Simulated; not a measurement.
Reactions of AlFH₄O₄Si, SMILES `O[Si](O)(O)[O][AlH][F]`.

Gas-phase electronic energies from the program, PBE0-D4/def2-TZVP geometries. CBS: MP2 limit from def2 TZ/QZ plus the TZ coupled-cluster correction, frozen cores. This one scheme is used for every species. Functionals use def2-TZVPP. B3LYP here is the variant with VWN-RPA as its local correlation; programs differ in this. Open shells (•) are unrestricted, without spin–orbit coupling. For Br outer-core shells are correlated without core-valence functions, which leaves a few kJ/mol of doubt a bond. Scalar relativity is left out up to krypton. One conformer a species, not always the lowest. Close contacts that the SMILES don't draw, and that count in the energies: Al···F 1.96 Å in `[F][AlH][SiH2][SiH2][AlH2]`; Al···F 1.96 Å in `FC[S][AlH][F]`.

| reaction | CCSD(T)/CBS(def2) (kJ/mol) |
| --- | --- |
| `O[Si](O)(O)[O][AlH][F]` → `[O][AlH][F]`• + `O[Si](O)O`• | ? |
| `O[Si](O)(O)[O][AlH][F]` + HBr → `[F][AlH][Br]` + orthosilicic acid | -4 |
| `O[Si](O)(O)[O][AlH][F]` + `N[SiH2]N` → `N[SiH2][NH][AlH][F]` + orthosilicic acid | 56 |
| `O[Si](O)(O)[O][AlH][F]` + `O[SiH2]N[Si](O)(Cl)Cl` → `O[Si](O)(O)[O][Al]([F])[Cl]` + `O[SiH2]N[SiH](O)Cl` | -50 |
| `O[Si](O)(O)[O][AlH][F]` + H₂S → `[F][AlH][SH]` + orthosilicic acid | 45 |
| `O[Si](O)(O)[O][AlH][F]` + `C=C(O)[SiH3]` → `C=C([SiH3])[O][AlH][F]` + orthosilicic acid | 24 |
| `O[Si](O)(O)[O][AlH][F]` + H₂ → `O[Si](O)(O)[O][AlH2]` + H–F | 170 |
| `O[Si](O)(O)[O][AlH][F]` + `C[SiH2][SiH2][AlH2]` → `[F][AlH][SiH2][SiH2][AlH2]` + `CO[Si](O)(O)O` | ? |
| `O[Si](O)(O)[O][AlH][F]` + `FCS` → `FC[S][AlH][F]` + orthosilicic acid | 31 |
| `O[Si](O)(O)[O][AlH][F]` + H₂ → `[F][AlH2]` + orthosilicic acid | ? |

(1) Fill in the missing values. (Best estimate.)

Largest T1 diagnostic: 0.014, for `[O][AlH][F]`•.

Results:

(1) Computed: `O[Si](O)(O)[O][AlH][F]` → `[O][AlH][F]`• + `O[Si](O)O`•: +640.9 kJ/mol; `O[Si](O)(O)[O][AlH][F]` + `C[SiH2][SiH2][AlH2]` → `[F][AlH][SiH2][SiH2][AlH2]` + `CO[Si](O)(O)O`: +195.8 kJ/mol; `O[Si](O)(O)[O][AlH][F]` + H₂ → `[F][AlH2]` + orthosilicic acid: +144.3 kJ/mol.

Wall times of runs on species here (2 to 13 atoms): PBE0-D4/def2-TZVPP single point (24 runs), 0.05 to 15 s each on 2 to 4 threads, plus one NVIDIA H100 GPU for 3 of the runs; PBE0-D4/def2-TZVP vibrational analysis (19 runs), 0.15 s to 6 min each on 2 to 4 threads, plus one NVIDIA H100 GPU for 2 of the runs. They ran on various AMD EPYC and Arm Neoverse processors (where recorded). Some hosts and some GPUs were shared, so the times are rough. The program was a development build.
